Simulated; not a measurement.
`C[NH][AlH][SiH3]` → `[CH2]` (triplet) + `[NH2][AlH][SiH3]` at 600 K and 1 bar (formal loss of a carbene).

Calculated with an electronic-structure code (gas phase, PBE0-D4/def2-TZVP geometries, no zero-point term in ΔE). CCSD(T)/CBS adds triple-zeta CCSD(T) − MP2 to the extrapolated MP2 energy (def2 sets, frozen cores). This one scheme is used for every species. Triplets are unrestricted, without spin–orbit coupling. Each species was taken in one conformer, which may not be the lowest.

| species | CCSD(T)/CBS energy (Eh) | H − E (kJ/mol) | S (J/(mol·K)) |
| --- | --- | --- | --- |
| `C[NH][AlH][SiH3]` | -628.67306 | 293.6 | 466.8 |
| `[CH2]` (triplet) | -39.09499 | 66.5 | 220.8 |
| `[NH2][AlH][SiH3]` | -589.42853 | 206.6 | 413.6 |

H − E and S are ideal-gas, rigid-rotor, harmonic terms from PBE0-D4/def2-TZVP, for one conformer and one mirror image of each species, with the whole ground term of open shells counted as degenerate. 1 Eh = 2625.50 kJ/mol, R = 8.31446 J/(mol·K).

By hand: ΔE, ΔH, ΔS and ΔG.

ΔE = (-39.09499) + (-589.42853) − (-628.67306) = 0.14954 Eh = 392.6 kJ/mol. Δ(H − E) = 66.5 + 206.6 − 293.6 = -20.5, so ΔH = 372.1 kJ/mol. ΔS = 220.8 + 413.6 − 466.8 = 167.6 J/(mol·K). ΔG = 372.1 − 600 × (167.6)/1000 = 271.5 kJ/mol.

By hand: the equilibrium constant, and the temperature at which ΔG would vanish if ΔH and ΔS stayed fixed.

log₁₀ K = −ΔG/(RT ln 10) = -23.6. ΔG = 0 at ΔH/ΔS = 2220 K.

The number of gas molecules changes by +1, which sets the sign of ΔS. A doubt of 5 kJ/mol in ΔE shifts log₁₀ K by 0.4 here. Other conformers and mirror images would add mixing entropy, several J/(mol·K) or more a flexible species. Modes under 60 cm⁻¹, often nearly free rotors, make the harmonic entropy too high. A triplet takes part, so the spin changes. These are equilibria of isolated gas molecules and say nothing of rates. Largest T1 diagnostic: 0.013 (customary marks: 0.02 for closed shells, 0.045 for open ones).

Wall times of runs on species here (3 to 12 atoms): PBE0-D4/def2-TZVP relaxation (3 runs), 2.4 to 68 s each; PBE0-D4/def2-TZVP vibrational analysis (3 runs), 1.9 s to 2.3 min each. They ran on 2 to 4 threads of various AMD EPYC and Intel Xeon processors. The hosts were shared, so the times are rough. The program was a development build.
